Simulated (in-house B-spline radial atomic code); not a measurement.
Response and correlation along the 62-electron series, closed shell [Kr] 4d10 4f14 5s2; the second-order energy is extrapolated in partial waves. Computed with a B-spline radial code for spherical atoms: relativistic RPA and second-order many-body perturbation theory on Dirac-Hartree-Fock.

| ion | Z | dipole polarisability (bohr³) | quadrupole polarisability (bohr⁵) | ratio of RPA to uncoupled dipole | second order correlation energy (Eh) | C6 of two such ions (Eh bohr⁶) |
| --- | --- | --- | --- | --- | --- | --- |
| Au17+ | 79 | 0.46871 | 0.20412 | 0.94339 | -4.4757 | 0.5878 |
| Hg18+ | 80 | 0.41833 | 0.16581 | 0.94764 | -4.4732 | 0.49185 |
| Tl19+ | 81 | ? | ? | ? | ? | ? |
| Pb20+ | 82 | 0.33698 | 0.11335 | 0.95461 | -4.472 | 0.35112 |
| Bi21+ | 83 | ? | ? | ? | ? | ? |
| Po22+ | 84 | 0.2749 | 0.080175 | 0.9601 | -4.4747 | 0.25618 |
| At23+ | 85 | 0.24928 | 0.06809 | 0.96243 | -4.4772 | 0.22035 |

Question: Fill in the row of Tl19+.

Answer: dipole polarisability (bohr³): 0.3748; quadrupole polarisability (bohr⁵): 0.1364; ratio of RPA to uncoupled dipole: 0.95135; second order correlation energy (Eh): -4.472; C6 of two such ions (Eh bohr⁶): 0.41432.

Question: Fill in the row of Bi21+.

Answer: dipole polarisability (bohr³): 0.30392; quadrupole polarisability (bohr⁵): 0.094989; ratio of RPA to uncoupled dipole: 0.95751; second order correlation energy (Eh): -4.4729; C6 of two such ions (Eh bohr⁶): 0.29918.

Question: How fast does the dipole polarisability fall along the series?

Answer: From 0.4687 to 0.2493 bohr³; a fit of its logarithm against log Z from Z = 79 to 85 has slope -8.62.

Time and hardware: 7 timed runs behind this took 12 to 17 s of wall time each (median 15 s), on one thread (processor not recorded).
